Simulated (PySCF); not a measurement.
Ionisation energy of At⁴⁴⁺ by level of theory

At⁴⁴⁺ [Kr] 4d5 [4d3/2^4 4d5/2^1, M_J = 5/2] → At⁴⁵⁺ [Kr] 4d4 [4d3/2^4, M_J = 0], as a difference of total energies. All numbers are calculated (PySCF 2.14, the two-component X2C-1e Hamiltonian, in an even-tempered Gaussian basis (16 s from 5.8 bohr⁻², ratio 2.8; 14 p from 7.5 bohr⁻², ratio 2.8; 9 d from 7.5 bohr⁻², ratio 2.8; 3 f from 30 bohr⁻², ratio 3)). Correlated levels: [Ar] 3d10 frozen; the 90 highest virtual spinors dropped. "Screened" scales the spin-orbit matrix elements by Boettger's factors to mimic the two-electron term; Breit and QED terms are absent.

```
                    method  ionisation energy (eV)
           GHF (spin-free)                  2294.2
          GMP2 (spin-free)                  2294.0
 GHF (screened spin-orbit)                  2266.8
GMP2 (screened spin-orbit)                  2266.6
```

Breit and QED terms and the two-electron picture change are absent.

The spin-free rows relax to the high-spin LS determinant and lack the spin-orbit shift.

The labels give the starting determinants; with spin-orbit coupling the two ends relaxed to ⟨J²⟩ = 8.75, ⟨L²⟩ = 6.63, ⟨S²⟩ = 2.84 and ⟨J²⟩ = 0.00, ⟨L²⟩ = 2.55, ⟨S²⟩ = 2.55.

For comparison: 2266 ± 4 eV (theoretical estimate listed by NIST; NIST Atomic Spectra Database, ionization energies).
